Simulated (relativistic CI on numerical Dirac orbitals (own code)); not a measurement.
Calculated at this level of theory: Dirac-Coulomb-Breit CI, orbitals from a KLI potential per configuration, model QED, unscaled Slater integrals (own radial code, finite nucleus).

The strongest absorption lines from the ground level of an ion, among the configurations computed and to levels below about 5340 eV (vacuum wavelength in nm, gf): 0.23309 (1.2), 0.23348 (1.1), 0.23561 (1.2), 0.23607 (1.2), 0.23638 (1.3), 0.25456 (1), 1.0652 (1.9), 1.1097 (1.3).

(1) Which ion is it?
A. Cn LXXXVIII
B. Cn XC
C. Db LXXXI
D. Cf LXXIV

Results:

(1) A. Cn LXXXVIII has 25 electrons and the ground level 3s2.3p6.3d7 4F_9/2; the strongest line goes to 3s2.3p5.3d8 2F°_7/2. The pattern of lines fixes the number of electrons, and along that sequence the line energies rise steadily with the charge (about as its square where n changes within one kind of shell, about linearly where n is kept but much faster in heavy ions where fine structure, which grows about as Z⁴, sets the gap, and irregularly where shells cross), which fixes Z. Configurations outside the model, such as inner-shell arrays, can give stronger lines. At this charge energies of transitions that change n are usually good to better than 1 %, and those within a shell (Δn = 0) to a few per cent.

LS names give the leading component of a level, which can be under half, so a name can repeat, a term be missing and a line seem to break the LS rules.

The run behind this took 2.3 s of wall time on one thread (processor not recorded).
